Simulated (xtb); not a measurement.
Zn(Cl)(SMe) (CH3ClSZn), SMILES [S](C)[Zn][Cl]. All values are semi-empirical tight-binding results from xtb (GFN2-xTB unless named), good for trends rather than for accurate numbers. Coordinates come from a GFN2-xTB optimisation. The structure was generated by enumeration; whether it is a known compound was not checked. One conformer was computed; it need not be the lowest.

Optimised geometry:

```xyz
7

Zn     0.2894     0.0341     0.3466
Cl     0.5377     1.4450     1.9297
S     -0.1175    -1.3025    -1.4866
C     -1.6729    -0.5673    -2.1105
H     -2.4640    -0.6688    -1.3744
H     -1.9193    -1.1460    -2.9957
H     -1.5218     0.4723    -2.3835
```

The geometry has at least one imaginary mode, so it is a saddle point at that level.

For metal compounds this method's bond lengths and energies can be far off.

Computed properties:
```json
{
  "orbital_gap": "2.77 eV"
}
```

Q: Give the atomic charges and the Wiberg bond orders between heavy atoms. (The exact figures need the calculation; the answer reports its results.)

A: charges (e) Zn1 0.32, Cl2 -0.24, S3 -0.23, C4 -0.05, H5 0.06, H6 0.08, H7 0.06. Bond orders Zn1–Cl2 0.91, Zn1–S3 0.84, S3–C4 1.00.
